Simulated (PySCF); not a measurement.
**Bond curve of ThCl**

Set-up: Th ANO-RCC-VDZP, Cl ANO-RCC-VDZP; spin-free X2C with a Gaussian nucleus (PySCF 2.14). Energies in eV from Th (6d2 7s2) + Cl in their ground configurations at the same level. State: doublet, about 0.2 electrons in the 5f shell (Mulliken).

| R (Å) | PBE0 |
| --- | --- |
| 2.167 | -3.871 |
| 2.268 | -4.606 |
| 2.369 | -4.999 |
| 2.444 | -5.133 |
| 2.520 | -5.166 |
| 2.596 | -5.124 |
| 2.696 | -4.985 |
| 2.822 | -4.725 |
| 2.974 | -4.348 |
| 3.175 | -3.812 |

**Question.** Put a parabola through the three lowest points of the PBE0 curve and estimate Re, k and ωe (reduced mass 30.39 u; 1 eV/Å² = 0.16022 mdyn/Å; ωe = 1302.8·√(k/μ) cm⁻¹).

**Answer.** Through R = 2.444, 2.52, 2.596 Å the second-order coefficient is 6.49 eV/Å², so Re ≈ 2.515 Å, k ≈ 2.08 mdyn/Å and ωe ≈ 341 cm⁻¹. A polynomial fit of higher order to the unrounded PBE0 energies gives Re = 2.512 Å, k = 2.16 mdyn/Å, ωe = 347 cm⁻¹; anharmonicity and rounding make the difference.

The higher-order fit for each curve: PBE0: Re = 2.512 Å, ωe = 347 cm⁻¹, De = 5.17 eV.

⟨S²⟩ is raised (ThCl 1.04), so spin contamination touches these numbers. ⟨S²⟩ of the unrestricted solution departs from its pure value on part of the curve, where spin states mix. Spin–orbit coupling is left out, which matters for elements this heavy, above all for dissociation energies. With d or f electrons several states lie close, and the lowest PBE0 determinant need not be the measured ground state.
